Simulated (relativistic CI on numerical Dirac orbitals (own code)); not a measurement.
**Energy levels of Cn⁸⁰⁺**

Calculated at this level of theory: Dirac-Coulomb-Breit CI, KLI orbitals optimised for each configuration, a model potential for QED, unscaled Slater integrals (own radial code, finite nucleus).

Configurations in the expansion (outside the closed core [Ar] 3d10): 4s2 4p2, 4s2 4p 4d, 4s 4p3, 4s2 4d2, 4s2 4p 4f, 4p4, 4s 4p2 4d, 4s2 4f2, 4s 4p2 4f, 4s2 4d 4f, 4p2 4d2, 4s 4p 4d2, 4p2 4f2, 4p3 4d, 4s 4p 4d 4f, 4p3 4f, 4s2 4d 5s, 4s2 4p 5s, 4s 4p 4f2, 4s2 4f 5s, 4p2 4d 4f, 4s2 4p 5p, 4s 4p 4d 5s, 4p3 5s, 4s2 4p 5d, 4s 4p2 5s, 4s 4p 4f 5s, 4s2 4p 5f, 4s2 4p 5g, 4s2 5s2, 4p2 4d 5s, 4s 4p2 5p, 4p2 4f 5s, 4s2 4p 6s, 4s 4p2 5d, 4s 4p2 5f. Levels of other configurations are missing.

The lowest level is 4s2 4p2 3P_0, with 67 % of that term; Hund's rules for 4s2 4p2 give 3P with J = 0, in agreement.

```
No.  Configuration  Term  J   E (eV)    %  Next component (%)  Landé g
  1        4s2 4p2    3P  0     0.00   67               33 1S         
  2        4s2 4p2    3P  1   947.78  100                        1.487
  3        4s2 4p2    1D  2   954.69   66               34 3P    1.152
  4         4s 4p3   3P°  2  1158.26   49              24 5S°    1.494
  5         4s 4p3   1P°  1  1183.26   30              28 3D°    1.118
  6      4s2 4p 4d   3F°  2  1242.23   75              20 1D°    0.749
  7      4s2 4p 4d   3D°  1  1279.23   48              30 1P°    0.840
  8      4s2 4p 4d   3P°  2  1431.49   48              35 3D°    1.278
  9      4s2 4p 4d   3F°  3  1433.96   47              31 1F°    1.097
 10      4s 4p2 4d    3D  1  1455.58   48               34 5F    0.472
 11      4s 4p2 4d    3D  2  1463.41   30               17 3F    1.099
 12      4s 4p2 4d    3D  3  1640.18   38               16 5D    1.324
 13      4s 4p2 4d    3D  2  1654.97   26               25 3F    1.039
 14      4s2 4p 4f    3G  3  1740.16   73               19 1F    0.810
 15      4s2 4p 4f    3F  2  1752.83   45               32 1D    0.877
 16      4s2 4p 4f    3D  3  1802.71   53               30 3F    1.192
 17      4s2 4p 4f    3G  4  1803.53   42               32 1G    1.071
 18        4s2 4p2    3P  2  1909.27   66               34 1D    1.315
 19        4s2 4p2    1S  0  1925.40   67               32 3P         
 20      4s 4p2 4f   3F°  2  1954.43   46              31 5G°    0.647
 21      4s 4p2 4f   3F°  3  1957.63   30              16 3G°    1.046
 22      4s 4p2 4f   3F°  4  2013.18   40              17 5D°    1.242
 23      4s 4p2 4f   3F°  3  2020.66   26              23 3G°    1.013
 24         4s 4p3   3D°  2  2095.35   50              47 5S°    1.545
 25         4s 4p3   3D°  3  2113.15   98     1 4s2 4p 4d 3D°    1.314
 26         4s 4p3   3P°  0  2121.59   95     5 4s2 4p 4d 3P°         
 27         4s 4p3   3P°  1  2137.92   38              21 3S°    1.301
 28         4s 4p3   1D°  2  2138.76   71              13 3D°    1.084
 29         4s 4p3   3S°  1  2142.20   32              27 3P°    1.324
 30      4s2 4p 4d   3D°  2  2221.11   48              19 1D°    1.048
 31      4s2 4p 4d   3F°  3  2222.87   51              38 1F°    1.063
 32      4s2 4p 4d   3P°  0  2224.53   94        5 4s 4p3 3P°         
 33      4s2 4p 4d   3P°  1  2224.73   53              37 3D°    1.079
 34            4p4    3P  2  2348.14   57               28 1D    1.298
 35            4p4    1S  0  2363.29   52               27 3P         
 36      4s2 4p 4d   3F°  4  2371.43   99                        1.236
 37      4s2 4p 4d   1D°  2  2382.56   44              43 3P°    1.210
 38      4s 4p2 4d    5D  1  2385.02   48               24 5F    1.094
 39      4s 4p2 4d    5D  0  2385.98   74               15 3P         
 40      4s 4p2 4d    5F  2  2386.46   42               22 3F    1.059
 41      4s 4p2 4d    5F  3  2391.48   40               35 3F    1.106
 42      4s2 4p 4d   3D°  3  2402.32   67              31 1F°    1.213
 43      4s 4p2 4d    3G  4  2407.55   33               27 3F    1.132
 44      4s2 4p 4d   1P°  1  2408.89   61              27 3P°    1.072
 45      4s 4p2 4d    3F  2  2420.63   60               13 3P    0.922
```

Energies count from the lowest computed level; ° marks odd parity.

The mean weight of the leading LS term, summed over parents, in these 45 levels is 55 %, and that of the leading jj configuration (from the same eigenvectors) 97 %, so jj coupling describes them better and the LS labels are nominal.

At this charge energies of transitions that change n are usually good to better than 1 %, and those within a shell (Δn = 0) to a few per cent.

LS names give the leading component of a level, which can be under half, so a name can repeat, a term be missing and a line seem to break the LS rules.

Cost: the calculation behind this took 3.6 s on one thread (processor not recorded).
